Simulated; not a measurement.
Reaction (formal exchange of groups at the Sn–Br bond): `[OH][SnH]([Br])[Br]` + `COC(=N)O` → `C[O][SnH]([OH])[Br]` + `N=C(O)Br`

Computed with an electronic-structure code on PBE0-D4/def2-TZVP structures; ΔE is electronic, products minus reactants. CBS: MP2 limit from def2 TZ/QZ plus the TZ coupled-cluster correction, frozen cores. DFT in def2-TZVPP. B3LYP here is the variant with VWN-RPA as its local correlation; programs differ in this. def2 core potentials past Kr. For Br, Sn outer-core shells are correlated without core-valence functions, which leaves a few kJ/mol of doubt a bond. Scalar relativity is left out up to krypton. Each species was taken in one conformer, which may not be the lowest.

`[OH][SnH]([Br])[Br]`:

```xyz
6

O     0.448   -1.229    0.927
Sn   -0.040    0.456    0.095
Br   -2.340    0.265   -0.763
Br    1.426    0.817   -1.850
H     0.389   -1.983    0.334
H     0.117    1.674    1.256
```

`COC(=N)O`:

Z-matrix (Å, degrees):
```
C
O 1 1.412
H 1 1.094 2 111.2
H 1 1.088 2 106.1 3 -118.8
H 1 1.094 2 111.1 3 122.4
C 2 1.335 1 116.4 3 -61.2
O 6 1.335 2 107.8 1 180.0
N 6 1.264 2 130.6 1 -0.0
H 7 0.965 6 105.5 2 180.0
H 8 1.012 6 113.4 2 -0.0
```

`C[O][SnH]([OH])[Br]`:

Z-matrix (Å, degrees):
```
C
O 1 1.410
H 1 1.093 2 107.7
H 1 1.097 2 112.1 3 118.7
H 1 1.096 2 112.4 3 -119.0
Sn 2 1.947 1 122.5 3 170.7
Br 6 2.474 2 106.1 1 -41.3
O 6 1.939 2 104.2 1 -158.2
H 6 1.694 2 115.7 1 82.6
H 8 0.961 6 112.7 2 43.5
```

`N=C(O)Br`:

Cartesian coordinates in Å:
```
N -0.445 -0.598 0.930
C 0.337 0.007 0.168
O 0.139 0.568 -1.034
Br 2.144 0.249 0.665
H -1.391 -0.669 0.560
H -0.784 0.444 -1.288
```

```json
{"level": "B3LYP", "ΔE (kJ/mol)": "144.0"}
{"level": "HF/def2-TZVPP", "ΔE (kJ/mol)": "175.4"}
{"level": "HF/CBS(def2)", "ΔE (kJ/mol)": "174.2"}
{"level": "CCSD/CBS(def2)", "ΔE (kJ/mol)": "145.6"}
```

Question: What does CCSD(T)/CBS give? (Estimate.)

Answer: Computed: +140.4 kJ/mol. The listed levels differ from it by 3.6, 35.0, 33.8, 5.2 kJ/mol.

Largest T1 diagnostic among the species: 0.013.

From PBE to PBE0 (25 % exact exchange), in def2-TZVPP and without D4, ΔE moves by +14.7 kJ/mol. In def2-TZVPP, CCSD(T) changes the Hartree–Fock value by −37.5 kJ/mol (the triples alone add −5.2 kJ/mol) and MP2 changes it by −39.1 kJ/mol.

CCSD(T)/CBS has its own doubt, a few kJ/mol and more with outer-core shells, so smaller differences from it don't rank the levels.

Wall times of runs on species here (6 to 10 atoms): PBE0-D4/def2-TZVPP single point (4 runs), 1.5 to 7 s each on 2 to 4 threads; PBE0-D4/def2-TZVP relaxation (4 runs), 12 to 50 s each on 2 to 4 threads, plus one NVIDIA H100 GPU for one of the runs; CCSD(T)/def2-TZVPP single point (4 runs), 5.5 s to 3 min each on 2 to 4 threads, plus one NVIDIA H100 GPU for one of the runs; PBE0-D4/def2-TZVP vibrational analysis (3 runs), 67 s to 1.8 min each on 2 to 4 threads. They ran on AMD EPYC 7R13 or Arm Neoverse V2. The hosts and some GPUs were shared with other jobs. The program was a development build.
